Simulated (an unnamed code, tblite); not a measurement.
Spin states of W(C2H4)(CO)5 (C7H4O5W), formally d⁶, each relaxed with r2SCAN-D4/def2-SVP in the unnamed code. Electronic energies in the gas phase.

In the def2 sets W takes a core potential; there is no spin–orbit coupling. The xTB rows come from tblite. Correlated methods freeze 12 core orbitals; core or outer-core shells of W are correlated, in sets that lack core-valence functions. The rows differ in basis, and correlated rows in double-zeta sets carry the largest basis error. Single mean-field runs in def2-TZVP are fitted with def2-universal-jkfit.

Singlet geometry (C2v within 0.1 Å):

Cartesian coordinates in Å:
```
W -0.5060 0.1733 0.0630
C 1.9030 -0.1737 0.3108
C 1.4936 -0.9899 -0.7334
H 2.3833 0.7881 0.1081
H 2.0612 -0.5887 1.3106
H 1.3242 -2.0582 -0.5693
H 1.6459 -0.6813 -1.7718
C -2.4021 0.8227 0.2989
O -3.4865 1.1940 0.4338
C -0.8184 -1.3694 1.3965
O -0.9907 -2.2316 2.1409
C -0.1053 1.6858 -1.2815
O 0.1206 2.5297 -2.0327
C -1.2244 -1.0081 -1.4761
O -1.6471 -1.6557 -2.3274
C -0.0032 1.4288 1.6288
O 0.2519 2.1341 2.5007
```

Triplet geometry (Cs within 0.1 Å):

Cartesian coordinates in Å:
```
W -0.1282 0.0003 -0.5862
C 0.0646 -0.8472 1.7152
C 1.2293 -0.1423 1.4604
H -0.7459 -0.3919 2.2916
H 0.0395 -1.9361 1.6084
H 2.1386 -0.6654 1.1485
H 1.3534 0.8791 1.8317
C -1.1233 1.1546 -1.9373
O -1.6948 1.8250 -2.6862
C 0.7576 -1.7230 -1.2973
O 1.1424 -2.6004 -1.9569
C -0.9368 1.7596 0.5736
O -1.5229 2.7572 0.6538
C 1.5913 1.0370 -1.0536
O 2.5524 1.6078 -1.3257
C -1.8730 -1.0581 -0.2954
O -2.8442 -1.6561 -0.1446
```

Only these spin states were relaxed. A quintet, which d6 allows, wasn't run and may lie lower.

| level | triplet − singlet (kcal/mol) | lowest of these |
| --- | --- | --- |
| GFN1-xTB | 72.6 | singlet |
| PBE-D4/def2-TZVP | 59.7 | singlet |
| r2SCANh-D4/def2-TZVP | 59.6 | singlet |
| PBE0-D4/def2-TZVP | 60.8 | singlet |

Estimate the rows for GFN2-xTB, r2SCAN-D4/def2-TZVP, RPA@PBE/def2-TZVP, CCSD(T)/def2-SVP.


```
              level  triplet − singlet (kcal/mol)  lowest of these                                   remarks
           GFN2-xTB                          61.3          singlet                                         –
r2SCAN-D4/def2-TZVP                          59.3          singlet                                         –
  RPA@PBE/def2-TZVP                          62.2          singlet  test for broken spin undecided (singlet)
   CCSD(T)/def2-SVP                          68.1          singlet  test for broken spin undecided (singlet)
```

The xTB methods have no spin-polarisation term.

How do the metal–ligand distances follow the spin state?


| state | donor atoms | mean metal–ligand distance (Å) | range (Å) | Mulliken spin on the metal (PBE0) |
| --- | --- | --- | --- | --- |
| singlet | 7 | 2.168 | 2.02–2.45 | 0 |
| triplet | 7 | 2.200 | 2.04–2.46 | 0.95 |

⟨S²⟩ at PBE0-D4/def2-TZVP: singlet 0.00 (pure 0.00), triplet 2.01 (pure 2.00).

Time and hardware: timed runs behind this (inputs of 17 atoms), wall time on 2 threads of AMD EPYC 7R13, plus one NVIDIA H100 GPU: PBE0-D4/def2-TZVP single point in the unnamed code (2 runs), 3.6 to 9 s each on one NVIDIA H100 GPU, with 2 threads; PBE-D4/def2-TZVP single point in the unnamed code (2 runs), 5.5 to 10 s each on one NVIDIA H100 GPU, with 2 threads; r2SCAN-D4/def2-TZVP single point in the unnamed code (2 runs), 4.6 to 45 s each on one NVIDIA H100 GPU, with 2 threads; CCSD(T)/def2-SVP single point in the unnamed code (2 runs), 8.5 to 72 s each on one NVIDIA H100 GPU, with 2 threads; r2SCAN-D4/def2-SVP relaxation in the unnamed code (2 runs), 19 s to 1.8 min each on one NVIDIA H100 GPU, with 2 threads. The times give a sense of scale, and aren't a controlled comparison. The hosts and some GPUs were shared, so the times are rough. The unnamed code was a development build.
